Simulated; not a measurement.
**A basis-limit estimate, worked out**

An elementary step of CH5NOSi, singlet (CH₅NOSi ([NH][C]([OH])[SiH3]) → CH₅NOSi ([NH2][C]([O])[SiH3]); H–O broken or loosened, H–N formed or tightened). “Start” and “end” are the PBE0-D4/def2-TZVP structures reached by relaxing down either side of its saddle point, with the molecules still in contact.

Program: an electronic-structure code. Basis: def2-TZVPP and def2-QZVPP. Cores are frozen in the correlated methods.

Energies in eV:

| quantity | end | start |
| --- | --- | --- |
| Hartree–Fock, triple zeta (X = 3) | -12493.00060 | -12492.53953 |
| Hartree–Fock, quadruple zeta (X = 4) | -12493.46348 | -12493.00249 |
| MP2 correlation, X = 3 | -19.71852 | -19.75978 |
| MP2 correlation, X = 4 | -21.17879 | -21.21458 |
| CCSD(T) correlation, X = 3 | -21.37662 | -21.45424 |

Work out the step energy at the basis limit: extrapolate Hartree–Fock as E(X) = E∞ + A exp(−7.88 √X) and the MP2 correlation as E(X) = E∞ + B X^−2.97 (the exponents that Neese and Valeev fitted for def2-TZVPP and QZVPP), then add CCSD(T) − MP2 in triple zeta.

Each step is linear, so take the differences first (end − start): Hartree–Fock -0.46107 (X = 3) and -0.46099 (X = 4); MP2 correlation 0.04126 and 0.03579; CCSD(T) correlation 0.07762.
Two points give E∞ = E(4) + w [E(4) − E(3)], with w = 1/(exp(7.88 (2 − √3)) − 1) = 0.1377 for Hartree–Fock and w = 1/((4/3)^2.97 − 1) = 0.7407 for the correlation.
Hartree–Fock: -0.46099 + 0.1377 × 0.00008 = -0.4610 eV.
MP2 correlation: 0.03579 + 0.7407 × (-0.00547) = 0.0317 eV.
CCSD(T) − MP2: 0.07762 − 0.04126 = 0.0364 eV.
Sum: -0.4610 + 0.0317 + 0.0364 = -0.3929 eV, or -9.06 kcal/mol. Plain CCSD(T) in triple zeta gives -0.3834 eV, so the larger basis shifts the result by -0.0095 eV.

The T1 diagnostic stays at or below 0.020.

Labels in which every atom is bracketed show which atoms are joined, not bond orders.

For scale, one of the runs: CCSD(T)/def2-TZVPP, 205 basis functions, launched by `dft run in.yaml --threads 4 --pin off --events-out ev --progress --plain --max-ram 9574MiB`. Time: 29 s of wall clock on 4 CPU threads of an Intel Xeon Platinum 8175M; the host was shared. Peak host memory: 2.7 GiB.
